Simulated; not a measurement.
Values are calculated unless marked as measured or tabulated.
The nuclear charge of neutral berkelium is varied continuously with 97 electrons held in [Rn] 5f9 7s2. Level of theory: scalar-relativistic Kohn-Sham, PBEsol, spin-polarised, spherical densities, finite nucleus; open shells are filled with parallel spins first (spin-orbit coupling, left out, can overturn this in heavy ions); Fermi nuclear charge, rms radius 5.82 fm (estimated from 0.836 A^(1/3) + 0.57 fm) (a radial shooting solver on a logarithmic mesh with Libxc functionals). By the Hellmann-Feynman theorem dE/dZ = E(electron-nucleus)/Z, the electronic potential at the nucleus (averaged over a nucleus of fixed radius). The scalar-relativistic energy here is not variational (the density holds large components alone), so the two differ by a part that grows with Z.

| Z | E (hartree) | E(electron-nucleus)/Z (hartree) | HOMO | e(HOMO) (eV) | <r> HOMO (bohr) |
|---|---|---|---|---|---|
| 97 | -32040.7062 | -844.312 | 5f | -2.051 | 1.294 |
| 97.25 | -32255.3462 | -848.150 | 5f | -4.880 | 1.248 |
| 97.5 | -32470.9802 | -851.996 | 7s | -7.030 | 3.675 |
| 97.75 | -32687.6111 | -855.852 | 7s | -8.796 | 3.532 |
| 98 | -32905.2416 | -859.720 | 7s | -10.657 | 3.407 |

 No converged solution with all levels bound was reached at Z = 96.75.

Cost: 6 timed runs behind this (1 unconverged or failed) lasted 0.26 to 3 s of wall time each (median 0.28 s), on one thread (processor not recorded).
